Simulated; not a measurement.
`N[SiH2]C[SiH2]Cl` + `O=CO` → `O=COC[SiH2]Cl` + `N[SiH3]`  (substitution at a C–Si bond)

Computed with an electronic-structure code on PBE0-D4/def2-TZVP structures; ΔE is electronic, products minus reactants. CCSD(T)/CBS is the MP2 limit (def2-TZVPP, def2-QZVPP) plus CCSD(T) − MP2 in def2-TZVPP, frozen cores. This one scheme is used for every species. DFT in def2-TZVPP. B3LYP here is the variant with VWN-RPA as its local correlation; programs differ in this. One conformer a species, not always the lowest.

(1) Is it downhill or uphill in electronic energy at CCSD(T)/CBS, and by how much? (Best estimate.)

(2) What do these levels give: PBE0-D4, B3LYP-D4, ωB97X-V, ωB97M-V, B2PLYP, PBE, B3LYP, MP2/def2-TZVPP, CCSD(T)/def2-TZVPP, HF/def2-QZVPP, MP2/def2-QZVPP, HF/CBS(def2)? (Estimate.)

Largest T1 diagnostic among the species: 0.016.

Results:

(1) The program gave: Uphill: ΔE = +115.9 kJ/mol.

(2) Computed: PBE0-D4 116.9, B3LYP-D4 107.6, ωB97X-V 109.1, ωB97M-V 115.3, B2PLYP 109.0, PBE 109.3, B3LYP 103.5, MP2/def2-TZVPP 121.4, CCSD(T)/def2-TZVPP 112.9, HF/def2-QZVPP 103.4, MP2/def2-QZVPP 123.0, HF/CBS(def2) 103.4 kJ/mol.

From PBE to PBE0 (25 % exact exchange), in def2-TZVPP and without D4, ΔE moves by +5.3 kJ/mol. In def2-TZVPP, CCSD(T) changes the Hartree–Fock value by +9.2 kJ/mol (the triples alone add −0.2 kJ/mol) and MP2 changes it by +17.7 kJ/mol.

Wall-clock times of runs on species here (5 to 13 atoms): PBE0-D4/def2-TZVPP single point (4 runs), 0.6 to 6 s each; CCSD(T)/def2-QZVPP single point (2 runs), 49 s to 8 min each. They ran on 2 to 4 threads of various AMD EPYC and Arm Neoverse processors. The hosts were shared with other jobs. The program was a development build.
